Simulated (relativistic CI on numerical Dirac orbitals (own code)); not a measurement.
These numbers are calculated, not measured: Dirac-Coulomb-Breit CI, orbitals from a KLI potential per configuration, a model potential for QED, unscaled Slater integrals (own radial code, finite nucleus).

The strongest absorption lines from the ground level of an ion, among the configurations computed and to levels below about 21700 eV (vacuum wavelength in Å, gf): 0.6210 (0.23), 0.7830 (0.25), 0.7962 (1), 0.8262 (0.31), 0.8533 (0.032), 3.8656 (0.35).

(1) Which ion is it?
A. At⁸¹⁺
B. Es⁹³⁺
C. At⁷⁷⁺
D. At⁷⁹⁺

## Answers

(1) D. At⁷⁹⁺ has 6 electrons and the ground level 2s2 2p2 3P_0; the strongest line goes to 2s2 2p 3d 3D°_1. The pattern of lines fixes the number of electrons, and along that sequence the line energies rise steadily with the charge (about as its square where n changes within one kind of shell, about linearly where n is kept but much faster in heavy ions where fine structure, which grows about as Z⁴, sets the gap, and irregularly where shells cross), which fixes Z. Configurations outside the model, such as inner-shell arrays, can give stronger lines. At this charge energies of transitions that change n are usually good to better than 1 %, and those within a shell (Δn = 0) to a few per cent.

LS names give the leading component of a level, which can be under half, so a name can repeat, a term be missing and a line seem to break the LS rules.

The run behind this took 1.1 s of wall time on one thread (processor not recorded).
